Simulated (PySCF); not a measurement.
Species: C4H7F2O2Si (doublet state).
Geometry (GFN2-xTB, Å), atoms numbered from 1 in this order:
```xyz
16
C4H7F2O2Si angstrom
C     -1.1696   -1.0671   -0.2744
C     -0.3810   -0.4070    0.8496
O     -1.1960    0.5330    1.5020
Si    -0.9743    2.0523    0.9155
O      0.4332    1.6987    0.1067
C      0.8540    0.3972    0.3633
C      1.5252   -0.1594   -0.8872
F      1.7861   -1.4836   -0.7470
F      2.7231    0.4345   -1.0771
H     -0.6156   -1.8947   -0.7069
H     -2.1019   -1.4460    0.1375
H     -1.4076   -0.3369   -1.0453
H     -0.0781   -1.1577    1.5864
H     -1.9467    2.4419   -0.0957
H      1.6107    0.4167    1.1611
H      0.9308   -0.0131   -1.7998
```

The hyperfine couplings belong to this conformer and change with its torsions.

The species is `C([C@H]1O[SiH]O[C@H]1C)(F)F` [radical].

Method: UKS B3LYP, pcH-1 on C F H O Si, non-relativistic, mean-field spin-orbit, GIAO in PySCF 2.14.0. The structure is a single GFN2-xTB conformer in the gas phase; no vibrational or solvent corrections. Couplings are sensitive to structure, and on GFN2-xTB geometries they can be far from those on DFT ones, by a factor of two or more for some ions and for spin on atoms past the first row. Stability of the SCF solution: not tested.

Principal values of hyperfine tensors in MHz (contact, dipolar and spin–orbit terms together), for some of the nuclei:

```csv
atom,isotope,A1,A2,A3
Si4,29Si,-893.14,-691.27,-683.85
H14,1H,283.23,288.91,295.61
O3,17O,-74.46,-43.41,-43.31
O5,17O,-54.97,-14.99,-14.45
F8,19F,1.10,1.31,11.46
C2,13C,2.50,3.10,7.84
H15,1H,1.29,1.66,7.27
H10,1H,1.71,2.05,4.18
```

**Question.** Split each tensor into its isotropic and traceless parts, and turn a_iso into mT with g = 2.0020.

**Answer.** a_iso = (A1 + A2 + A3)/3, Ti = Ai − a_iso; 1 mT corresponds to 28.021 MHz. The tensors hold a spin–orbit part: the run splits a_iso into a_FC + a_SO, and T includes its anisotropic share.

```csv
atom,a_iso (MHz),a_FC,a_SO,a_iso (mT),T1,T2,T3
Si4,-756.09,-756.96,0.87,-26.983,-137.05,64.81,72.24
H14,289.25,289.25,0.00,10.323,-6.02,-0.34,6.36
O3,-53.73,-53.66,-0.07,-1.917,-20.74,10.32,10.41
O5,-28.14,-28.05,-0.09,-1.004,-26.84,13.15,13.69
F8,4.62,4.61,0.01,0.165,-3.52,-3.31,6.83
C2,4.48,4.49,0.00,0.160,-1.98,-1.38,3.36
H15,3.41,3.40,0.00,0.122,-2.12,-1.75,3.86
H10,2.65,2.65,0.00,0.094,-0.93,-0.60,1.53
```

**Question.** What spin density at the nucleus of C2 lies behind its contact coupling (g_N = 1.40482)?

**Answer.** a_FC = 800.24 MHz bohr³ × g_N × ρ(0)/(2S). With a_FC = 4.49 MHz and 2S = 1, ρ(0) = 0.00399 bohr⁻³.

**Question.** C7 (13C, g_N = 1.40482) isn't in the table. Its spin density at the nucleus is 0.005167 bohr⁻³. What is its contact coupling?

**Answer.** By the same relation, a_FC = 5.81 MHz. Its full tensor has the principal values 5.30, 5.43, 6.70 MHz.

**Question.** Which nucleus of the table has the largest anisotropic coupling, and what is its form?

**Answer.** Si4: -137.1, 64.8, 72.2 MHz (the dipolar term alone has -136.2, 64.6, 71.5), nearly axial, close to the ratio +1:+1:−2, the form that spin in one p orbital centred on that nucleus gives (the nuclear moment is negative).

**Question.** In a single crystal, with the field along each principal axis of the tensor of H14 in turn, what first-order splitting does this nucleus give (isotropic g, quadrupole terms neglected)?

**Answer.** 2 lines (I = 1/2), spaced by |A_i|/(g × 13.996): 10.11, 10.31, 10.55 mT along the axes of A1, A2 and A3.

Cost: the PySCF run behind this (16 atoms in its input) took 87 s (wall time) on one thread of AMD EPYC 7R43, with a peak memory of 1.1 GiB. The host was shared with other jobs, which can slow a run.
